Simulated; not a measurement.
The numbers below are computed, except where a source is named.
Species: Yb II. Configuration: [Xe] 4f14 6s1. Code: a radial shooting solver on a logarithmic mesh with Libxc functionals. Model: scalar-relativistic Kohn-Sham, r2SCAN, spin-polarised, spherical densities, finite nucleus; open shells are filled with parallel spins first (spin-orbit coupling, left out, can overturn this in heavy ions); meta-GGA in the generalised Kohn-Sham scheme; Fermi nuclear charge, rms radius 5.3108 fm.

Unscreened Slater integrals over Kohn-Sham orbitals (eV). They are taken over the spin-up orbitals. Empty in this configuration: 5d.

F0(4f,4f): 33.057
F2(4f,4f): 15.244
F4(4f,4f): 9.4827
F6(4f,4f): 6.8003
F0(4f,6s): 8.9354
G3(4f,6s): 0.31074
F0(4f,5p): 20.400
F2(4f,5p): 6.8046
G2(4f,5p): 3.6697
G4(4f,5p): 2.7702
F0(4f,5s): 23.348
G3(4f,5s): 4.3442
F0(4f,5d): 11.882
F2(4f,5d): 2.3548
F4(4f,5d): 1.0909
G1(4f,5d): 1.2432
G3(4f,5d): 0.90140
G5(4f,5d): 0.66149
F0(6s,6s): 6.8911
F0(6s,5p): 8.5620
G1(6s,5p): 0.64537
F0(6s,5s): 8.6964
G0(6s,5s): 0.32482
F0(6s,5d): 7.5231
G2(6s,5d): 2.8794
F0(5p,5p): 16.985
F2(5p,5p): 9.0879
F0(5p,5s): 18.364
G1(5p,5s): 12.139
F0(5p,5d): 11.129
F2(5p,5d): 4.5518
G1(5p,5d): 4.9405
G3(5p,5d): 2.9728
F0(5s,5s): 20.224
F0(5s,5d): 11.476
G2(5s,5d): 2.8002
F0(5d,5d): 8.8025
F2(5d,5d): 4.2488
F4(5d,5d): 2.6945

The run behind this took 0.3 s (wall time) on one thread (processor not recorded).
